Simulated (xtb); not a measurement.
C$_{5}$H$_{15}$SeSi$_{2}$, charge +1, singlet, geometry from GFN2-xTB (a state made from the parent by changing its charge); GFN1-xTB run with xtb.

xtb was given this input:
```
$ xtb coord --gfn 1 --chrg 1 --json

# file coord
$coord
      6.8715930412       1.1507611391       1.4274118848  c
      3.8162522656       0.0451126570      -0.0292495967  si
      4.2326974667      -2.0870312577      -2.8690213008  c
      0.2569875218       1.2314721545       1.6137907914  se
     -3.6334881971      -0.6477900464      -0.7789961312  si
     -3.3724950040       0.9742185026      -3.9715087814  c
     -2.9255090697      -4.1682852257      -0.7025179134  c
     -6.1849007338       0.5375200673       1.4323717923  c
      6.5239337388       2.1922788550       3.1651734343  h
      8.1041382010      -0.4357292137       1.8707669371  h
      7.8939302448       2.3919427064       0.1442906619  h
      2.5489092920      -2.1487836902      -4.0439773027  h
      5.7993942989      -1.4590445395      -4.0440828817  h
      4.6511798303      -4.0102535715      -2.2735079766  h
     -1.7586664558       0.3210336282      -5.0615637726  h
     -3.2006870007       3.0100975764      -3.7545747418  h
     -5.0534024612       0.6154832697      -5.0936700683  h
     -2.4828920500      -4.7964953095       1.2027983573  h
     -4.5622974124      -5.2339342718      -1.3339418544  h
     -1.3535575517      -4.6842320851      -1.9193917634  h
     -8.0572039237       0.0136398542       0.7707871420  h
     -5.9488640575      -0.2382444622       3.3218248703  h
     -6.1285011962       2.5865720817       1.5952079617  h
$end
```

Output, abridged:

```
   ID    Z sym.   atoms
    1    6 c      1, 3, 6-8
    2   14 si     2, 5
    3   34 se     4
    4    1 h      9-23

           -------------------------------------------------
          |                Calculation Setup                |
           -------------------------------------------------

           -------------------------------------------------
          |                 G F N 1 - x T B                 |
           -------------------------------------------------

          ...................................................
          :                      SETUP                      :
          :.................................................:
          :  # basis functions                  80          :
          :  # atomic orbitals                  77          :
          :  # shells                           49          :
          :  # electrons                        48          :
          :  # halogen bonds                     0          :
          :  max. iterations                   250          :
          :  Hamiltonian                  GFN1-xTB          :
          :  restarted?                      false          :
          :  GBSA solvation                  false          :
          :  PC potential                    false          :
          :  electronic temp.          300.0000000     K    :
          :  accuracy                    1.0000000          :
          :  -> integral cutoff          0.2500000E+02      :
          :  -> integral neglect         0.1000000E-07      :
          :  -> SCF convergence          0.1000000E-05 Eh   :
          :  -> wf. convergence          0.2000000E-04 e    :
          :  Broyden damping             0.4000000          :
          :  net charge                          1          :
          :  unpaired electrons                  0          :
          ...................................................

 iter      E             dE          RMSdq      gap      omega  full diag
   1    -25.6409597 -0.256410E+02  0.776E+00    3.97       0.0  T
   2    -25.6513786 -0.104189E-01  0.469E+00    4.50       1.0  T
   3    -25.5842054  0.671732E-01  0.141E+00    3.55       1.0  T
   4    -25.6552603 -0.710549E-01  0.233E-01    4.36       1.0  T
   5    -25.6564374 -0.117711E-02  0.914E-02    4.29       1.0  T
   6    -25.6565086 -0.711998E-04  0.354E-02    4.30       1.0  T
   7    -25.6565267 -0.180738E-04  0.145E-02    4.30       1.4  T
   8    -25.6565308 -0.404965E-05  0.328E-03    4.30       6.4  T
   9    -25.6565312 -0.388600E-06  0.480E-04    4.30      43.4  T
  10    -25.6565312 -0.966844E-08  0.378E-05    4.30     551.9  T
  11    -25.6565312 -0.993339E-11  0.157E-05    4.30    1331.2  T

   *** convergence criteria satisfied after 11 iterations ***

         :::::::::::::::::::::::::::::::::::::::::::::::::::::
         ::                     SUMMARY                     ::
         :::::::::::::::::::::::::::::::::::::::::::::::::::::
         :: total energy             -25.339463318296 Eh    ::
         :: gradient norm              0.054194430906 Eh/a0 ::
         :: HOMO-LUMO gap              4.301508370511 eV    ::
         ::.................................................::
         :: SCC energy               -25.656531167863 Eh    ::
         :: -> electrostatic           0.066863107149 Eh    ::
         :: repulsion energy           0.328894991197 Eh    ::
         :: dispersion energy         -0.011827141630 Eh    ::
         :: halogen bond corr.         0.000000000000 Eh    ::
         :: add. restraining           0.000000000000 Eh    ::
         :: total charge               1.000000000000 e     ::
         :::::::::::::::::::::::::::::::::::::::::::::::::::::

           -------------------------------------------------
          |                Property Printout                |
           -------------------------------------------------

    * Orbital Energies and Occupations

         #    Occupation            Energy/Eh            Energy/eV
      -------------------------------------------------------------
         1        2.0000           -1.0173255             -27.6828
       ...           ...                  ...                  ...
        12        2.0000           -0.6516659             -17.7327
        13        2.0000           -0.6453123             -17.5598
        14        2.0000           -0.6438537             -17.5202
        15        2.0000           -0.6428848             -17.4938
        16        2.0000           -0.6383673             -17.3709
        17        2.0000           -0.6354611             -17.2918
        18        2.0000           -0.6307247             -17.1629
        19        2.0000           -0.5882245             -16.0064
        20        2.0000           -0.5800299             -15.7834
        21        2.0000           -0.5712512             -15.5445
        22        2.0000           -0.5681395             -15.4599
        23        2.0000           -0.5558128             -15.1244
        24        2.0000           -0.5525831             -15.0366 (HOMO)
        25                         -0.3945056             -10.7350 (LUMO)
        26                         -0.3897981             -10.6069
        27                         -0.3451785              -9.3928
        28                         -0.3134924              -8.5306
        29                         -0.2886759              -7.8553
        30                         -0.2813286              -7.6553
        31                         -0.2778524              -7.5607
        32                         -0.2589226              -7.0456
        33                         -0.2370147              -6.4495
        34                         -0.2354875              -6.4079
        35                         -0.2302155              -6.2645
       ...                                ...                  ...
        77                          1.0439157              28.4064
      -------------------------------------------------------------
                  HL-Gap            0.1580775 Eh            4.3015 eV
             Fermi-level           -0.4735443 Eh          -12.8858 eV

  Mulliken/CM5 charges         n(s)   n(p)   n(d)
     1c    -0.16486 -0.27434   1.010  3.155  0.000
     2si    0.41965  0.25370   1.386  1.441  0.754
     3c    -0.17498 -0.28552   1.011  3.164  0.000
     4se   -0.01401  0.05987   1.899  4.152 -0.038
     5si    0.36842  0.19082   1.351  1.536  0.744
     6c    -0.18806 -0.29968   1.009  3.180  0.000
     7c    -0.18928 -0.30096   1.009  3.180  0.000
     8c    -0.17906 -0.28983   1.006  3.173  0.000
     9h     0.08064  0.13569   0.919  0.000  0.000
    10h     0.08561  0.14031   0.914  0.000  0.000
    11h     0.08641  0.14115   0.914  0.000  0.000
    12h     0.06676  0.12187   0.933  0.000  0.000
    13h     0.08278  0.13749   0.917  0.000  0.000
    14h     0.08317  0.13796   0.917  0.000  0.000
    15h     0.05929  0.11411   0.941  0.000  0.000
    16h     0.06898  0.12399   0.931  0.000  0.000
    17h     0.07908  0.13409   0.921  0.000  0.000
    18h     0.06706  0.12208   0.933  0.000  0.000
    19h     0.07920  0.13423   0.921  0.000  0.000
    20h     0.05814  0.11316   0.942  0.000  0.000
    21h     0.07985  0.13462   0.920  0.000  0.000
    22h     0.07238  0.12734   0.928  0.000  0.000
    23h     0.07284  0.12784   0.927  0.000  0.000

Wiberg/Mayer (AO) data.
largest (>0.10) Wiberg bond orders for each atom

 ---------------------------------------------------------------------------
     #   Z sym  total        # sym  WBO       # sym  WBO       # sym  WBO
 ---------------------------------------------------------------------------
     1   6 c    3.963 --     2 si   1.069     9 h    0.930    10 h    0.923
                            11 h    0.922
     2  14 si   4.239 --     4 se   1.673     1 c    1.069     3 c    1.046
     3   6 c    3.977 --     2 si   1.046    12 h    0.935    13 h    0.930
                            14 h    0.923
     4  34 se   2.556 --     2 si   1.673     5 si   0.658
     5  14 si   4.369 --     8 c    1.062     6 c    1.045     7 c    1.042
                             4 se   0.658
     6   6 c    3.969 --     5 si   1.045    15 h    0.938    16 h    0.935
                            17 h    0.932
     7   6 c    3.968 --     5 si   1.042    20 h    0.939    18 h    0.936
                            19 h    0.932
     8   6 c    3.960 --     5 si   1.062    22 h    0.933    23 h    0.932
                            21 h    0.930
     9   1 h    0.993 --     1 c    0.930
    10   1 h    0.990 --     1 c    0.923
    11   1 h    0.990 --     1 c    0.922
    12   1 h    1.000 --     3 c    0.935
    13   1 h    0.993 --     3 c    0.930
    14   1 h    0.993 --     3 c    0.923
    15   1 h    0.998 --     6 c    0.938
    16   1 h    0.997 --     6 c    0.935
    17   1 h    0.993 --     6 c    0.932
    18   1 h    0.997 --     7 c    0.936
    19   1 h    0.994 --     7 c    0.932
    20   1 h    0.998 --     7 c    0.939
    21   1 h    0.990 --     8 c    0.930
    22   1 h    0.994 --     8 c    0.933
    23   1 h    0.994 --     8 c    0.932
 ---------------------------------------------------------------------------

Topologies differ in total number of bonds
Writing topology from bond orders to xtbtopo.mol

 dipole moment from electron density (au)
     X       Y       Z
   1.0508  -0.6580  -0.8722  total (Debye):    3.853

           -------------------------------------------------
          | TOTAL ENERGY              -25.339463318296 Eh   |
          | GRADIENT NORM               0.054194430906 Eh/α |
          | HOMO-LUMO GAP               4.301508370511 eV   |
           -------------------------------------------------

normal termination of xtb
```
